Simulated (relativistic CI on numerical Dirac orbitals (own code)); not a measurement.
**What each ingredient does to the levels of Md63+**

Base calculation: Dirac-Coulomb-Breit CI, orbitals from a KLI potential per configuration, model QED (radiative potential, 1s self-energy scaled to tabulated hydrogen-like ionisation energies), unscaled Slater integrals.

CI space (outside the closed core [Ar] 3d10): 4s2 4p6 4d2, 4s2 4p6 4d 4f, 4s2 4p5 4d3, 4s2 4p5 4d2 4f, 4s 4p6 4d3, 4s 4p6 4d2 4f, 4s2 4p6 4f 5s, 4s2 4p6 4d 5s, 4s2 4p6 4d 5p, 4s2 4p6 4f2, 4s2 4p5 4f3, 4s 4p6 4f3, 4s2 4p6 4f 5p, 4s2 4p5 4f2 5p, 4s 4p6 4f2 5p. Double excitations out of closed p, d and f shells are left out; levels of such configurations are missing from the list, as are those of other unlisted configurations, and high levels can miss mixing partners.

Variants: (1) non-relativistic limit; (2) only the first 3 configurations. Shifts of the energy above 4s2 4p6 4d2 3F_2, in eV, for the lowest level and the first level of each name with at least 55 % of one term (blank where a level changes its place among those of its configuration and J or its character, or is not in the variant):

| Level | Base | Δ(1) | Δ(2) |
| --- | --- | --- | --- |
| 4s2 4p6 4d2 3F_2 | 0.000 | 0.000 | 0.000 |
| 4s2 4p6 4d2 3P_0 | 14.652 | -6.559 | +0.181 |
| 4s2 4p6 4d2 3F_3 | 94.126 | -94.126 | +0.003 |
| 4s2 4p6 4d2 3P_1 | 102.873 | -94.780 | +0.377 |
| 4s2 4p6 4d2 1G_4 | 102.992 |  | +0.245 |
| 4s2 4p6 4d2 3F_4 | 193.264 |  | +0.125 |
| 4s2 4p6 4d2 1S_0 | 213.630 | -182.503 | -0.256 |
| 4s2 4p6 4d 4f 3H°_4 | 403.445 |  | -3.405 |
| 4s2 4p5 4d3 3P°_1 | 458.269 |  | -3.476 |
| 4s2 4p5 4d3 3I°_7 | 458.882 | -209.749 | -3.068 |

At this charge energies of transitions that change n are usually good to better than 1 %, and those within a shell (Δn = 0) to a few per cent.

Ionisation energy from the two ground configurations alone: base 4285.86 eV. The NIST ASD value (theoretical) is 4286 eV.

LS names give the leading component of a level, which can be under half, so a name can repeat, a term be missing and a line seem to break the LS rules.

Cost: 3 timed runs behind this took 0.35 to 2 s of wall time each, on one thread of AMD EPYC 7R43 (Zen 3). The hosts were shared with other jobs, which can slow a run.
